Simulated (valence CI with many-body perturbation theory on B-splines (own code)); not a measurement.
## Questions on Mc LXXXV

Computed by configuration interaction combined with many-body perturbation theory (CI+MBPT): three valence electrons over a frozen Dirac-Fock core [Ar] 3d10, a basis of 11 s, 11 p, 10 d, 8 f, 5 g, 2 h functions for each j, with the one-electron correlation potential Σ1 (screened to all orders), the two-electron term Σ2, the three-electron term Σ3, Breit, model QED; selected single and double excitations, second order for the rest, scaled by the run's own slope (own B-spline code, finite nucleus).

No measured spectrum was set against this ion. As an estimate, large intervals hold to a few tenths of a per cent, small ones and those within an open d or f shell to about a per cent. The list stops below the first excitations out of the core. The start configuration was taken from a lighter ion of the sequence.

Levels are named by their leading jj configuration (3d3/2^4 stands for four electrons in 3d with j = 3/2), which in mixed levels can hold well under half, so a name can repeat and another be missing.

Rates and lifetimes use the calculated energies. Strong lines usually hold to 10 to 20 %, long lifetimes can be off by a factor of two.

(1) What is the ground level?

(2) Where does the other parity begin?

(3) Among levels below 27297 × 10³ cm⁻¹, which E1 lines absorb most strongly from the ground level?

(4) Name the longest-lived excited levels whose lifetime is computed, and their main decay.

(5) What is the ionisation energy?

(6) How well does LS coupling describe the low levels?

Results:

(1) (4s^2 4p1/2) J=1/2, composition 100 % 4s2 4p 2P°, g = 0.641.

(2) At (4s 4p1/2^2) J=1/2, 1757.3 × 10³ cm⁻¹.

(3) to (4s^2 4d3/2) J=3/2 at 0.8527 nm, f = 1.32; to (4s 4p1/2 4p3/2) J=3/2 at 0.9118 nm, f = 0.723; to (4s 4p1/2 4p3/2) J=1/2 at 0.9096 nm, f = 0.603.

(4) (4s 4p3/2 4d5/2) J=9/2 at 23826 × 10³ cm⁻¹ lives 90.6 ps, mostly by M1 to (4s 4p1/2 4d5/2) J=7/2.

(5) 8428.4 eV.

(6) Among the lowest 20 levels the leading LS term, summed over configurations, holds 64 % on average. For single configurations the figures are 63 % in LS and 99 % in jj coupling. Terms mix most in the J = 3/2 level at 13500 × 10³ cm⁻¹, where the leading one holds 34 %.

The calculation behind this took 81 s of wall time on one thread of Arm Neoverse V1. The host was shared with other jobs.
